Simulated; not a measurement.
All-electron atom: Lv in [Rn] 5f14 6d9.5 7s2 7p4 7d0.5 (fractional occupations, a model configuration). Calculated with a radial shooting solver on a logarithmic mesh with Libxc functionals: Dirac Kohn-Sham, LDA (Slater exchange, Perdew-Zunger correlation), spin-unpolarised, spherical densities, finite nucleus; open shells fill j = l - 1/2 first; Fermi nuclear charge, rms radius 6.12 fm (estimated from 0.836 A^(1/3) + 0.57 fm).

Spin-orbit splittings of the eigenvalues, e(l+1/2) - e(l-1/2), with zeta = 2 splitting/(2l+1) and mean radii in bohr:

| shell | occ. | splitting (eV) | zeta (eV) | <r> j=l-1/2 | <r> j=l+1/2 |
|---|---|---|---|---|---|
| 2p | 6 | 13300 | 8869 | 0.02865 | 0.04281 |
| 3p | 6 | 3237 | 2158 | 0.09195 | 0.1172 |
| 3d | 10 | 526.4 | 210.5 | 0.09965 | 0.1063 |
| 4p | 6 | 933.5 | 622.3 | 0.2097 | 0.2554 |
| 4d | 10 | 144.4 | 57.76 | 0.2463 | 0.2581 |
| 4f | 14 | 43.00 | 12.29 | 0.2369 | 0.2423 |
| 5p | 6 | 275.6 | 183.7 | 0.4268 | 0.5147 |
| 5d | 10 | 37.91 | 15.16 | 0.5396 | 0.5648 |
| 5f | 14 | 8.550 | 2.443 | 0.6346 | 0.6495 |
| 6p | 6 | 63.16 | 42.11 | 0.8893 | 1.106 |
| 6d | 9.5 | 5.700 | 2.280 | 1.352 | 1.444 |
| 7p | 4 | 6.951 | 4.634 | 2.293 | 3.183 |
| 7d | 0.5 | 0.03003 | 0.01201 | 11.07 | 11.86 |

Time and hardware: the calculation behind this took 0.24 s (wall time) on one thread (processor not recorded).
